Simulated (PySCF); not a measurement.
# Telling isomers of C$_{6}$H$_{11}$NSi$_{2}$ apart by NMR

- NMR shieldings at PBE0/pcSseg-1/GIAO
- coordinates at the PBE0-D3(BJ)/def2-SVP level
- code: PySCF 2.14.0 with density-fitted response routines
- a single conformation, in vacuum, non-relativistic, equivalent nuclei averaged

Chemical shifts δ = σref − σ; 1H (31.27 ppm), 13C (184.41 ppm) against TMS, all at this level. Where no couplings were computed, multiplicities follow the n + 1 count of equivalent neighbours, and m marks all less simple cases (inequivalent or close neighbours, rings, F or P nearby). Shifts are as computed. Against solution values, carbons near 30 ppm lie about +2 ppm off and those near 130 ppm about +5 ppm. Of 1211 compounds with measured shifts, 218 miss one by over three times the rms of a fit or turn the order of signals round; such compounds aren't used in these exercises. OH and NH positions are gas-phase values without hydrogen bonding to other molecules.

(1) Tabulate the signals of `[SiH3]N([SiH3])c1ccccc1`, `[SiH3]N[SiH2]c1ccccc1`, `N#C/C=C\C[SiH2]/C=C/[SiH3]` and their relative energies.

(2) What is the quickest way to tell [SiH3]N[SiH2]c1ccccc1 from N#C/C=C\C[SiH2]/C=C/[SiH3]?

(3) What is the quickest way to tell [SiH3]N([SiH3])c1ccccc1 from N#C/C=C\C[SiH2]/C=C/[SiH3]?

(4) What is the quickest way to tell [SiH3]N([SiH3])c1ccccc1 from [SiH3]N[SiH2]c1ccccc1?

Results:

(1) 
```tsv
SMILES	carbon types	δC	δH	E rel. (kcal/mol)
[SiH3]N([SiH3])c1ccccc1	1×C 5×CH	154.7, 134.7, 125.3, 122.8	7.38 (m, 2H), 7.03 (t, 1H), 7.01 (d, 2H), 4.92 (s, 6H)	12.3
[SiH3]N[SiH2]c1ccccc1	1×C 5×CH	140.2, 139.2, 136.1, 133.5	7.78 (d, 2H), 7.51 (m, 2H), 7.50 (m, 1H), 5.23 (s, 2H), 4.88 (s, 3H), -0.50 (br s, 1H)	0.0
N#C/C=C\C[SiH2]/C=C/[SiH3]	1×C 4×CH 1×CH2	164.0, 161.9, 149.2, 123.0, 104.3, 21.6	7.54 (m, 1H), 6.89 (m, 1H), 6.55 (m, 1H), 5.05 (d, 1H), 4.37 (m, 2H), 4.28 (d, 3H), 2.29 (m, 2H)	67.2
```

Energies are electronic energies at PBE0/pcSseg-1 on these geometries, without zero-point or thermal terms, each for the one conformer computed, which needn't be the lowest.

(2) Count the carbon signals: 4 against 6. The first has a substituted aromatic carbon (C) at 139.2 ppm, the second an allylic sp3 CH2 bonded to Si at 21.6 ppm. Their most deshielded carbons lie at 140.2 and 164.0 ppm.

(3) Count the carbon signals: 4 against 6. The first has an aromatic carbon bearing nitrogen (C) at 154.7 ppm, the second an allylic sp3 CH2 bonded to Si at 21.6 ppm. Their most deshielded carbons lie at 154.7 and 164.0 ppm.

(4) Both give the same number of carbon signals, with the same numbers of each carbon type, so the positions decide. The first has an aromatic carbon bearing nitrogen (C) at 154.7 ppm, the second a substituted aromatic carbon (C) at 139.2 ppm. Their most deshielded carbons lie at 154.7 and 140.2 ppm. In the proton spectra the most deshielded non-exchanging signals are 7.38 (m, 2H) and 7.78 (d, 2H).

Run times: 3 timed runs behind this (PBE0/pcSseg-1 NMR shielding; inputs of 20 atoms) took 44 to 55 s of wall time each, on one thread of Arm Neoverse V1 (where recorded). Some hosts were shared with other jobs, which can slow a run.
